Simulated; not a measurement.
C2+, configuration [He] 2s2.

All-electron calculation, scalar-relativistic Kohn-Sham, revPBE, spin-polarised, spherical densities, point nucleus. Program: a radial shooting solver on a logarithmic mesh with Libxc functionals.

Energy parts (Ry):
| part | energy |
|---|---|
| total | -73.06155 |
| kinetic | 72.95423 |
| electron-nucleus | -161.27427 |
| Hartree | 24.09806 |
| exchange-correlation | -8.83957 |

Orbitals (lengths in bohr, moments of r in powers of bohr; r(90%) holds 90 % of the orbital's charge):
orbital  occ.  eigenvalue (Ry)  r(90%)    <r^4>
1s          2        -22.69240   0.484  0.02556
2s          2         -2.96973    2.11    8.347
2p          0         -2.32705    2.17    9.338

The highest occupied level is 2s at -40.405 eV. For comparison, the ionisation energy in NIST's Atomic Spectra Database is 47.888 eV (measured). In exact Kohn-Sham theory the highest level is minus the ionisation energy, but local and semilocal functionals leave it too shallow, through self-interaction and a potential that decays too fast; potentials with the right tail come closer. Summed over all electrons, <r^2> = 4.564 bohr^2, which gives a Langevin (diamagnetic) susceptibility term of -3.61 x 10^-6 cm^3/mol. The density falls to 0.001 e/bohr^3 at r = 2.79 bohr.

Time and hardware: the calculation behind this took 0.1 s on one thread (processor not recorded).
